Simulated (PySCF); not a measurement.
Species: C2H7NOSi.
Atom-mapped SMILES: `[CH2:1]=[N:2][SiH2:3][O:4][CH3:5]` (hydrogens: H6, H7 on C1; H8, H9 on Si3; H10, H11, H12 on C5)

Cartesian coordinates in Å at the GFN2-xTB level; atoms count from 1:
```
atom  x, y, z in Å
C1     2.2717   -0.5365   -0.8146
N2     1.2054   -0.4971   -0.1730
Si3    0.3341    0.7199    0.6946
O4    -1.1749    0.7961    0.1126
C5    -2.1240   -0.2167   -0.0225
H6     2.9368    0.3180   -0.9764
H7     2.5959   -1.4757   -1.2597
H8     0.6888    2.1228    0.5322
H9     0.4199    0.2049    2.0622
H10   -2.9572    0.1779   -0.6064
H11   -1.7045   -1.0853   -0.5337
H12   -2.4909   -0.5292    0.9588
```

Theory: TDDFT CAM-B3LYP/def2-SVPD, vertical, gas phase, core orbitals frozen in the response (PySCF 2.14.0, density-fitted response routines).

Transition dipole moments from the ground state, in atomic units and in the frame of the coordinates above (overall signs are arbitrary), for the states with f of 0.002 or more among the lowest 8:

```json
{"state": "S2", "E (eV)": "6.555", "μx": "-0.271", "μy": "0.031", "μz": "0.112"}
{"state": "S3", "E (eV)": "6.904", "μx": "0.158", "μy": "-0.053", "μz": "-0.197"}
{"state": "S4", "E (eV)": "7.131", "μx": "-0.276", "μy": "0.182", "μz": "0.083"}
{"state": "S5", "E (eV)": "7.485", "μx": "-0.665", "μy": "0.187", "μz": "0.355"}
{"state": "S6", "E (eV)": "7.776", "μx": "0.352", "μy": "-0.515", "μz": "-0.358"}
{"state": "S7", "E (eV)": "7.931", "μx": "-0.273", "μy": "-0.028", "μz": "0.189"}
{"state": "S8", "E (eV)": "8.024", "μx": "0.243", "μy": "-0.403", "μz": "-0.257"}
```

(1) What oscillator strength does each state have?

(2) Which bond between heavy atoms lies closest to the direction of the S5 transition dipole?

(3) What angle do the transition dipoles of S2 and S8 make?

(4) How is the summed strength of these states shared among x, y and z?

(5) What peak molar absorption coefficient would the strongest computed level give as a lone Gaussian band 0.5 eV wide at half height?

Results:

(1) f = (2/3) ΔE |μ|² with ΔE in hartree (27.2114 eV).

| state | \|μ\|² (au) | \|μ\| (D) | f |
| --- | --- | --- | --- |
| S2 | 0.087 | 0.75 | 0.014 |
| S3 | 0.067 | 0.66 | 0.011 |
| S4 | 0.116 | 0.87 | 0.020 |
| S5 | 0.604 | 1.98 | 0.111 |
| S6 | 0.518 | 1.83 | 0.099 |
| S7 | 0.111 | 0.85 | 0.022 |
| S8 | 0.287 | 1.36 | 0.056 |

(2) C1–N2, at 12° from it; next N2–Si3 at 34°.

(3) |cos θ| = |μa·μb| / (|μa| |μb|) = 0.68, so θ ≈ 47° (taken between 0 and 90°, since the signs are arbitrary).

(4) (2/3) Σ ΔE μα² gives 0.160 for x, 0.095 for y and 0.077 for z, 0.333 in all.

(5) ε(max) = 2.175×10⁸ f / FWHM, with the width in cm⁻¹. S5: 2.175×10⁸ × 0.1107 / 4033 ≈ 6000 L mol⁻¹ cm⁻¹.

One conformer stands for the species.

The TDDFT CAM-B3LYP/def2-SVPD run behind this (12 atoms in its input) took 33 s of wall time on one thread of Arm Neoverse N1, with a peak memory of 0.72 GiB. The host was shared, so the time is rough.
